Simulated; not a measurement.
Consider the ligand exchange at the Si–N bond: `BN(C)[SiH2]Cl` + H₂Se → `Cl[SiH2][SeH]` + `BNC`.

Isolated molecules relaxed with PBE0-D4/def2-TZVP; ΔE leaves out vibrations. CCSD(T)/CBS is the MP2 limit (def2-TZVPP, def2-QZVPP) plus CCSD(T) − MP2 in def2-TZVPP, frozen cores. DFT in def2-TZVPP. B3LYP here is the variant with VWN-RPA as its local correlation; programs differ in this. For Se outer-core shells are correlated without core-valence functions, which leaves a few kJ/mol of doubt a bond. Scalar relativity is left out up to krypton. One conformer a species, not always the lowest.

Question: Is it downhill or uphill in electronic energy at CCSD(T)/CBS, and by how much? (Best estimate.)

Answer: Computed: Downhill: ΔE = -9.7 kJ/mol.

Question: What do these levels give: B3LYP-D4, r2SCANh-D4, ωB97M-V, B2PLYP, r2SCANh, r2SCAN0? (An estimate is asked.)

Answer: the program gave: B3LYP-D4 -9.5, r2SCANh-D4 -13.8, ωB97M-V -8.5, B2PLYP -11.1, r2SCANh -15.5, r2SCAN0 -15.4 kJ/mol.

Largest T1 diagnostic among the species: 0.012.

At CCSD(T), def2-SVP lies +6.8 kJ/mol from the extrapolated value and def2-TZVPP +5.2 kJ/mol. The D4 term adds +6.6 kJ/mol with B3LYP and +4.0 kJ/mol with PBE0; it sums over pairs of atoms, weighted by their polarisabilities, and B3LYP, whose exchange is more repulsive, gets the larger term.

Wall-clock times of runs on species here (3 to 12 atoms): CCSD(T)/def2-SVP single point (4 runs), 0.51 to 4.8 s each; PBE0-D4/def2-TZVP vibrational analysis (4 runs), 4.5 s to 3.1 min each. They ran on 2 to 4 threads of various AMD EPYC, Arm Neoverse and Intel Xeon processors (where recorded). Some hosts were shared, so the times are rough. The program was a development build.
